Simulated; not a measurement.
A set of 12 reactions (substitution), with CCSD(T)/CBS values in kJ/mol:

| reaction | ΔE |
| --- | --- |
| `C[SiH2]C(=N)O` + `C=N` → `C=NC(=N)O` + `C[SiH3]` | 13.1 |
| `NC1(N)CC1` + H–F → `NC1(F)CC1` + NH₃ | -2.1 |
| `N#CCB(O)F` + HCl → `N#CCCl` + `OBF` | 93.0 |
| `FC(F)C(F)F` + `OC(F)CF` → `FCC(F)OC(F)F` + `FCF` | 8.1 |
| `C=C[CH2][Ge]([F])([F])[CH2]C=C` + `OC(F)(F)F` → `C=CCOC(F)(F)F` + `C=C[CH2][GeH]([F])[F]` | 85.0 |
| `FC[O][GaH][F]` + `B[NH][GeH3]` → `B[N]([GeH3])CF` + `[OH][GaH][F]` | -3.2 |
| `FC(F)(F)C[O][Sn]([Cl])([Cl])[Cl]` + CH₃NH₂ → `CNC(F)(F)F` + `C[O][Sn]([Cl])([Cl])[Cl]` | -9.8 |
| `CC(N)(N)F` + H₂S → `CC(N)(F)S` + NH₃ | 10.0 |
| `FCC#C[SiH3]` + HBr → `[SiH3]C#CCBr` + H–F | -40.3 |
| `C[N]=[Ta]([NH2])([NH2])[NH2]` + `CNB(F)F` → `CN(C)B(F)F` + `[NH]=[Ta]([NH2])([NH2])[NH2]` | 4.8 |
| `FC(F)(F)C[O][Sn]([Cl])([Cl])[Cl]` + `OB(F)F` → `FB(F)OC(F)(F)F` + `C[O][Sn]([Cl])([Cl])[Cl]` | 34.9 |
| `CO[SiH](C)S` + `[OH][Ti]([OH])([F])[F]` → `C[O][Ti]([OH])([F])[F]` + `C[SiH](O)S` | -18.7 |

Computed with an electronic-structure code on PBE0-D4/def2-TZVP structures; ΔE is electronic, products minus reactants. CCSD(T)/CBS adds triple-zeta CCSD(T) − MP2 to the extrapolated MP2 energy (def2 sets, frozen cores). This one scheme is used for every species. DFT in def2-TZVPP. B3LYP here is the variant with VWN-RPA as its local correlation; programs differ in this. def2 core potentials past Kr. For Br, Ga, Ge, Sn, Ta, Ti outer-core shells are correlated without core-valence functions, which leaves a few kJ/mol of doubt a bond. Scalar relativity is left out up to krypton. One conformer a species, not always the lowest. Close contacts that the SMILES don't draw, and that count in the energies: Ga···F 2.19 Å in `FC[O][GaH][F]`.

(1) Give the mean, mean absolute and largest difference (level minus CCSD(T)/CBS, kJ/mol) for: PBE-D4, B3LYP-D4, B2PLYP, PBE, PBE0, B3LYP, HF/def2-TZVPP, MP2/def2-TZVPP, SCS-MP2/def2-TZVPP, CCSD(T)/def2-TZVPP, HF/def2-QZVPP, HF/CBS(def2), MP2/CBS(def2), CCSD/CBS(def2). (Best estimate.)

The largest T1 diagnostic in the set is 0.023, for `[OH][Ti]([OH])([F])[F]` (customary mark 0.02).

CCSD(T)/CBS is a level of theory with its own doubt, and the functionals carry their triple-zeta basis error, so these figures describe this set and don't rank the functionals.

## Answers

(1) The calculation gave: 
```csv
level,mean,mean absolute,largest
PBE-D4,-2.1,4.2,-11.8
B3LYP-D4,-2.2,5.0,-14.1
B2PLYP,-2.0,5.7,-12.9
PBE,-2.5,6.1,-16.5
PBE0,-1.6,5.3,-12.1
B3LYP,-2.8,8.3,-21.5
HF/def2-TZVPP,-2.4,12.8,27.2
MP2/def2-TZVPP,-0.3,3.8,-8.5
SCS-MP2/def2-TZVPP,-1.0,2.7,6.0
CCSD(T)/def2-TZVPP,-0.2,2.7,4.8
HF/def2-QZVPP,-2.5,12.7,27.2
HF/CBS(def2),-2.5,12.7,27.2
MP2/CBS(def2),-0.1,4.5,-13.3
CCSD/CBS(def2),0.5,1.2,3.3
```

Wall-clock times of runs on species here (2 to 19 atoms): PBE-D4/def2-TZVPP single point (44 runs), 0.2 to 12 s each on 2 to 4 threads, plus one NVIDIA H100 GPU for 9 of the runs; B3LYP-D4/def2-TZVPP single point (44 runs), 0.25 to 12 s each on 2 to 4 threads, plus one NVIDIA H100 GPU for 9 of the runs; PBE0-D4/def2-TZVP relaxation (44 runs), 0.6 s to 1.8 min each on 2 to 4 threads, plus one NVIDIA H100 GPU for 10 of the runs; PBE0-D4/def2-TZVP vibrational analysis (34 runs), 1.2 s to 4.7 min each on 2 to 4 threads, plus one NVIDIA H100 GPU for 4 of the runs. They ran on various AMD EPYC, Arm Neoverse and Intel Xeon processors (where recorded). Some hosts and some GPUs were shared, and the program was a development build.
